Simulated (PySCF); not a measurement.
## Computed structure and properties of [Ce(OCH3)2]+

System: [Ce(OCH3)2]+ (singlet in the valence; each metal's 4f electrons, 1 of them, lie in its core potential, out of spins and levels); start: template (C2v). Method: PySCF 2.14.0, RKS PBE0, Ce lcecp-1-SVP with ECP47, O def2-SVP, C def2-SVP, H def2-SVP; non-relativistic Hamiltonian with scalar-relativistic core potentials where named; density fitting; no spin-orbit coupling.

Input of the relaxation:

```python
mol = gto.M(atom='''
Ce     0.00000     0.00000    -0.35867
O      1.95320     0.00000     0.51543
C      3.24020     0.00000     1.09143
H      3.99160     0.00000     0.30183
H      3.36190     0.89000     1.70883
H      3.36190    -0.89000     1.70883
O     -1.95320     0.00000     0.51543
C     -3.24020     0.00000     1.09143
H     -3.99160     0.00000     0.30183
H     -3.36190    -0.89000     1.70883
H     -3.36190     0.89000     1.70883''',
    basis={'Ce': 'lcecp-1-SVP', 'O': 'def2-SVP', 'C': 'def2-SVP', 'H': 'def2-SVP'},
    ecp={'Ce': 'lcecp-1-SVP'},
    charge=1, spin=0)
mf = dft.RKS(mol, xc='PBE0')
mf.grids.atom_grid = (50, 194)  # f atoms: unpruned, at least (60, 302)
mf = mf.density_fit()  # fitting sets: Ce AutoAux, O def2-universal-JKFIT, C def2-universal-JKFIT, H def2-universal-JKFIT
mf.conv_tol = 1e-08; mf.max_cycle = 55
mf.kernel(dm0)  # dm0: converged density of the start geometry
# quasi-Newton relaxation in Cartesian coordinates to a largest gradient under 0.00045 Eh/bohr, steps kept in the point group
```

Run from Python with OMP_NUM_THREADS=2; the lines above give its settings. Where DIIS fails, smearing, a level shift and second-order steps follow.
It took 72 s on 2 threads of Arm Neoverse V2 (shared host), from the converged density of the start.

Course of the relaxation:

```csv
step,energy above end (eV),largest force component within the symmetry (eV/Å)
0,0.3256,1.276
1,0.2113,0.296
2,0.1763,0.332
3,0.1498,0.537
4,0.0954,0.480
5,0.0499,0.118
6,0.0384,0.336
7,0.0287,0.252
8,0.0166,0.224
9,0.0076,0.176
10,0.0012,0.089
11,0.0004,0.083
12,0.0001,0.050
13,0.0000,0.009
```

Relaxed geometry (C2v):

```xyz
11

Ce    0.0000    0.0000   -1.0685
O     1.6556    0.0000    0.1444
C     2.6122    0.0000    1.1735
H     3.6286    0.0000    0.7484
H     2.4968    0.8936    1.8075
H     2.4968   -0.8936    1.8075
O    -1.6556    0.0000    0.1444
C    -2.6122    0.0000    1.1735
H    -3.6286    0.0000    0.7484
H    -2.4968   -0.8936    1.8075
H    -2.4968    0.8936    1.8075
```

```json
{"contact": "Ce1–O2 (OCH3)", "Å": "2.052"}
{"contact": "Ce1–O7 (OCH3)", "Å": "2.052"}
```

On the finer grid (75, 302):

```yaml
HOMO: -11.82 eV
LUMO: -6.24 eV
Dipole_about_the_centre_of_mass: 3.54 D
Set_of_Mulliken_populations_of_Ce1_outside_the_core_potential: s 2.07, p 6.08, d 1.27, f 0.09
D3_BJ_dispersion_energy_not_in_the_energies: -0.162 eV
```

| atom | Mulliken (e) | Löwdin (e) | spin (e) |
| --- | --- | --- | --- |
| Ce1 | 1.49 | 1.25 | 0.00 |
| O2 | -0.57 | -0.31 | 0.00 |
| C3 | 0.12 | 0.08 | 0.00 |
| H4 | 0.07 | 0.04 | 0.00 |
| H5 | 0.07 | 0.04 | 0.00 |
| H6 | 0.07 | 0.04 | 0.00 |
| O7 | -0.57 | -0.31 | 0.00 |
| C8 | 0.12 | 0.08 | 0.00 |
| H9 | 0.07 | 0.04 | 0.00 |
| H10 | 0.07 | 0.04 | 0.00 |
| H11 | 0.07 | 0.04 | 0.00 |

The 4f levels lie in the core potential and are missing. Their spin isn't counted.

On the grid (50, 194), as all that follows. Harmonic modes: 2 unstable but soft, so probably a saddle point, though modes this soft are near the noise (counted below −25 cm⁻¹); lowest -27 cm⁻¹ (negative: unstable), highest 3148 cm⁻¹, zero-point energy 2.248 eV.

Taking off one OCH3 (charge -1, singlet; the rest: singlet) in vacuum, both parts rigid, costs 15.64 eV; the small basis without counterpoise inflates it. Most of it is the attraction of opposite charges; other ways to part are cheaper, and one spin state was tried for the rest.

Rigid scan of OCH3 along the line from its metal:

| distance to O2 (Å) | energy (eV) |
| --- | --- |
| 1.75 | 1.654 |
| 1.85 | 0.634 |
| 1.95 | 0.136 |
| 2.05 | 0.000 |
| 2.15 | 0.106 |
| 2.25 | 0.369 |
| 2.45 | 1.145 |
| 2.75 | 2.468 |
| 3.15 | 3.993 |
| 3.65 | 5.282 |

One start shape was tried, so this needn't be the lowest isomer.

An lcecp potential fixes the number of 4f electrons, so in runs with it no electron can move into or out of that shell.
